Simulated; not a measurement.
Values are calculated unless marked as measured or tabulated.
Species: Db4+. Configuration: [Rn] 5f14 6d1.

Level of theory: scalar-relativistic Kohn-Sham, PBE, spin-polarised, spherical densities, point nucleus; open shells are filled with parallel spins first (spin-orbit coupling, left out, can overturn this in heavy ions) (a radial shooting solver on a logarithmic mesh with Libxc functionals).

Energy parts (hartree):
| part | energy |
|---|---|
| total | -39516.6596 |
| kinetic | 50225.8624 |
| electron-nucleus | -103344.2170 |
| Hartree | 14204.8328 |
| exchange-correlation | -603.1378 |

Orbitals (lengths in bohr, moments of r in powers of bohr; <r^-3> diverges for s and p1/2):
| orbital | occ. | eigenvalue (hartree) | <r^-3> | <r^4> |
|---|---|---|---|---|
| 1s up | 1 | -5968.718 | - | 9.180e-08 |
| 1s down | 1 | -5968.718 | - | 9.180e-08 |
| 2s up | 1 | -1179.181 | - | 0.00001169 |
| 2s down | 1 | -1179.180 | - | 0.00001169 |
| 2p up | 3 | -920.1623 | 85550 | 0.00001276 |
| 2p down | 3 | -920.1614 | 85550 | 0.00001276 |
| 3s up | 1 | -310.9112 | - | 0.0004134 |
| 3s down | 1 | -310.9110 | - | 0.0004134 |
| 3p up | 3 | -241.1760 | 21900 | 0.0005657 |
| 3p down | 3 | -241.1758 | 21900 | 0.0005657 |
| 3d up | 5 | -193.7565 | 2102 | 0.0004479 |
| 3d down | 5 | -193.7560 | 2102 | 0.0004479 |
| 4s up | 1 | -86.32653 | - | 0.007867 |
| 4s down | 1 | -86.32585 | - | 0.007867 |
| 4p up | 3 | -63.73948 | 6164 | 0.01204 |
| 4p down | 3 | -63.73888 | 6164 | 0.01204 |
| 4d up | 5 | -45.66519 | 552.5 | 0.01469 |
| 4d down | 5 | -45.66445 | 552.5 | 0.01469 |
| 4f up | 7 | -27.99087 | 128.8 | 0.01414 |
| 4f down | 7 | -27.99020 | 128.8 | 0.01414 |
| 5s up | 1 | -21.81168 | - | 0.1216 |
| 5s down | 1 | -21.81000 | - | 0.1216 |
| 5p up | 3 | -14.47176 | 1660 | 0.2153 |
| 5p down | 3 | -14.47043 | 1660 | 0.2153 |
| 5d up | 5 | -8.12341 | 127.2 | 0.3972 |
| 5d down | 5 | -8.12213 | 127.2 | 0.3967 |
| 5f up | 7 | -2.32542 | 18.11 | 1.664 |
| 5f down | 7 | -2.31984 | 18.19 | 1.631 |
| 6s up | 1 | -4.56674 | - | 2.623 |
| 6s down | 1 | -4.55589 | - | 2.598 |
| 6p up | 3 | -2.79972 | 275.9 | 6.719 |
| 6p down | 3 | -2.77755 | 279.1 | 6.638 |
| 6d up | 1 | -1.41463 | 12.25 | 28.68 |
| 6d down | 0 | -1.38269 | 12.38 | 28.38 |

The highest occupied level is 6d up at -38.494 eV. The density falls to 0.001 e/bohr^3 at r = 3.26 bohr. Summed over all electrons, <r^2> = 44.46 bohr^2, which gives a Langevin (diamagnetic) susceptibility term of -35.2 x 10^-6 cm^3/mol.

Time and hardware: the calculation behind this took 0.38 s of wall time on one thread (processor not recorded).
